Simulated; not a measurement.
Valence configurations of Fm (all share [Rn]). Method: scalar-relativistic Kohn-Sham, r2SCAN, spin-unpolarised, spherical densities, finite nucleus; meta-GGA in the generalised Kohn-Sham scheme; Fermi nuclear charge, rms radius 5.89 fm (estimated from 0.836 A^(1/3) + 0.57 fm); computed with a radial shooting solver on a logarithmic mesh with Libxc functionals. Order these by energy: 5f11 6d1 7s2; 5f11 6d0.5 7s2 7p0.5; 5f10 6d2 7s2; 5f13 7s1; 5f12 6d2; 5f12 7s2; 5f12 6d1 7s1; 5f10 6d2 7s1.5 7p0.5; 5f12 7p2; 5f10 6d2.5 7s1.5.

Answer. From the lowest, in eV above it: 5f12 7s2 0.000; 5f13 7s1 0.819; 5f12 6d1 7s1 3.676; 5f11 6d1 7s2 6.717; 5f12 7p2 6.939; 5f11 6d0.5 7s2 7p0.5 7.074; 5f12 6d2 7.087; 5f10 6d2 7s2 17.014; 5f10 6d2.5 7s1.5 18.516; 5f10 6d2 7s1.5 7p0.5 19.245. NIST lists [Rn] 5f12 7s2 as the ground configuration; this level of theory agrees among the configurations tried. The energies are those of spherical spin-averaged densities, not of single terms.

Run times: 10 timed runs behind this needed 0.17 to 1.2 s of wall time each (median 0.19 s), on one thread (processor not recorded).
